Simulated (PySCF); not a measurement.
How methods differ on the ionisation energy of At²⁺

At²⁺ [Xe] 4f14 5d10 6s2 6p3 (4S) → At³⁺ [Xe] 4f14 5d10 6s2 6p2 (3P), as a difference of total energies. All numbers are calculated (PySCF 2.14, scalar relativity by spin-free X2C-1e, in aug-cc-pwCVTZ-DK3). Correlated levels: valence: [Xe] 4f14 5d10 frozen. The calculations carry no spin-orbit coupling.

```csv
method,ionisation energy (eV),difference from reference (eV)
UHF,28.230,+1.650
MP2 (valence),28.607,+2.027
SCS-MP2 (valence),28.496,+1.916
CCSD (valence),28.616,+2.036
CCSD(T) (valence),28.635,+2.055
```

Reference: 26.58 ± 0.05 eV (semi-empirical (NIST evaluation); NIST Atomic Spectra Database, ionization energies).

Spin-orbit coupling is strong in these open shells (close to jj coupling). The scalar numbers leave it out and a first-order estimate fails, so it can dominate the gap to the real levels.

Errors of the correlated levels include the incompleteness of this basis and the frozen core.
